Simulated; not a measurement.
Consider the cleavage of the Al–Sn bond: `[CH3][AlH][SnH2][SiH3]` + `BO` → `B[O][AlH][CH3]` + `[SiH3][SnH3]`.

Gas-phase electronic energies from the program, PBE0-D4/def2-TZVP geometries. CBS: MP2 limit from def2 TZ/QZ plus the TZ coupled-cluster correction, frozen cores. This one scheme is used for every species. DFT in def2-TZVPP. B3LYP here is the variant with VWN-RPA as its local correlation; programs differ in this. def2 core potentials past Kr. For Sn outer-core shells are correlated without core-valence functions, which leaves a few kJ/mol of doubt a bond. One conformer a species, not always the lowest.

```json
{"level": "r2SCAN-D4", "ΔE (kJ/mol)": "-96.4", "difference from CCSD(T)/CBS": "-5.6"}
{"level": "B3LYP-D4", "ΔE (kJ/mol)": "-99.6", "difference from CCSD(T)/CBS": "-8.8"}
{"level": "ωB97M-V", "ΔE (kJ/mol)": "-99.1", "difference from CCSD(T)/CBS": "-8.3"}
{"level": "PBE", "ΔE (kJ/mol)": "-81.2", "difference from CCSD(T)/CBS": "9.6"}
{"level": "r2SCAN", "ΔE (kJ/mol)": "-97.2", "difference from CCSD(T)/CBS": "-6.4"}
{"level": "B3LYP", "ΔE (kJ/mol)": "-103.0", "difference from CCSD(T)/CBS": "-12.2"}
{"level": "MP2/def2-TZVPP", "ΔE (kJ/mol)": "-95.6", "difference from CCSD(T)/CBS": "-4.8"}
{"level": "HF/CBS(def2)", "ΔE (kJ/mol)": "-118.9", "difference from CCSD(T)/CBS": "-28.1"}
{"level": "MP2/CBS(def2)", "ΔE (kJ/mol)": "-91.1", "difference from CCSD(T)/CBS": "-0.3"}
{"level": "CCSD/CBS(def2)", "ΔE (kJ/mol)": "-94.0", "difference from CCSD(T)/CBS": "-3.2"}
{"level": "CCSD(T)/CBS", "ΔE (kJ/mol)": "-90.8", "difference from CCSD(T)/CBS": "0"}
```

Largest T1 diagnostic among the species: 0.014.

From PBE to PBE0 (25 % exact exchange), in def2-TZVPP and without D4, ΔE moves by −3.5 kJ/mol. The D4 term adds +3.4 kJ/mol with B3LYP and +2.3 kJ/mol with PBE0; it sums over pairs of atoms, weighted by their polarisabilities, and B3LYP, whose exchange is more repulsive, gets the larger term. In def2-TZVPP, CCSD(T) changes the Hartree–Fock value by +21.0 kJ/mol (the triples alone add +3.1 kJ/mol) and MP2 changes it by +20.8 kJ/mol.

CCSD(T)/CBS has its own doubt, a few kJ/mol and more with outer-core shells, so smaller differences from it don't rank the levels.

Wall times of runs on species here (5 to 13 atoms): PBE0-D4/def2-TZVPP single point (4 runs), 0.65 to 4.6 s each on 2 to 4 threads; B3LYP-D4/def2-TZVPP single point (4 runs), 0.85 to 8 s each on 2 to 4 threads; B97M-V/def2-TZVPP single point (3 runs), 2.5 to 14 s each on 2 threads; wB97M-V/def2-TZVPP single point (4 runs), 2.7 to 18 s each on 2 to 4 threads; CCSD(T)/def2-TZVPP single point (4 runs), 2.5 s to 5.9 min each on 2 to 4 threads; PBE0-D4/def2-TZVP vibrational analysis (3 runs), 13 s to 2.2 min each on 2 threads. The processor was Arm Neoverse V1 (where recorded). Some hosts were shared, so the times are rough. The program was a development build.
